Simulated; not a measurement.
Results of a calculation; reference values are marked as such.
All-electron atom: the thorium ion Th3+ in [Rn] 5f1 (the NIST ground configuration). Code: a radial shooting solver on a logarithmic mesh with Libxc functionals. Model: non-relativistic Kohn-Sham, LDA (Slater exchange, Perdew-Wang correlation), spin-unpolarised, spherical densities, point nucleus; relativity is left out, which matters for an element this heavy.

Unscreened Slater integrals over Kohn-Sham orbitals (hartree). Empty in this configuration: 6d.

F0(5f,5f): 0.64825
F2(5f,5f): 0.32289
F4(5f,5f): 0.20997
F6(5f,5f): 0.15371
F0(5f,6p): 0.52265
F2(5f,6p): 0.23449
G2(5f,6p): 0.15467
G4(5f,6p): 0.11499
F0(5f,6s): 0.56234
G3(5f,6s): 0.16022
F0(5f,5d): 0.76391
F2(5f,5d): 0.35857
F4(5f,5d): 0.22921
G1(5f,5d): 0.42195
G3(5f,5d): 0.26001
G5(5f,5d): 0.18514
F0(5f,6d): 0.42204
F2(5f,6d): 0.15465
F4(5f,6d): 0.085973
G1(5f,6d): 0.092182
G3(5f,6d): 0.070974
G5(5f,6d): 0.054056
F0(6p,6p): 0.46576
F2(6p,6p): 0.25642
F0(6p,6s): 0.48922
G1(6p,6s): 0.33648
F0(6p,5d): 0.56913
F2(6p,5d): 0.18387
G1(6p,5d): 0.049937
G3(6p,5d): 0.049380
F0(6p,6d): 0.39465
F2(6p,6d): 0.20081
G1(6p,6d): 0.23229
G3(6p,6d): 0.14687
F0(6s,6s): 0.51804
F0(6s,5d): 0.62222
G2(6s,5d): 0.072346
F0(6s,6d): 0.40666
G2(6s,6d): 0.15476
F0(5d,5d): 0.97151
F2(5d,5d): 0.51600
F4(5d,5d): 0.35134
F0(5d,6d): 0.44546
F2(5d,6d): 0.10611
F4(5d,6d): 0.046652
G0(5d,6d): 0.019754
G2(5d,6d): 0.025958
G4(5d,6d): 0.022285
F0(6d,6d): 0.35248
F2(6d,6d): 0.19207
F4(6d,6d): 0.13024

Derived for the open shells (J is the average intra-shell exchange parameter used in DFT+U). 5f: F4/F2 = 0.650, F6/F2 = 0.476, J = (286 F2 + 195 F4 + 250 F6)/6435 = 0.02668 hartree.

Time and hardware: the run behind this took 0.15 s (wall time) on one thread (processor not recorded).
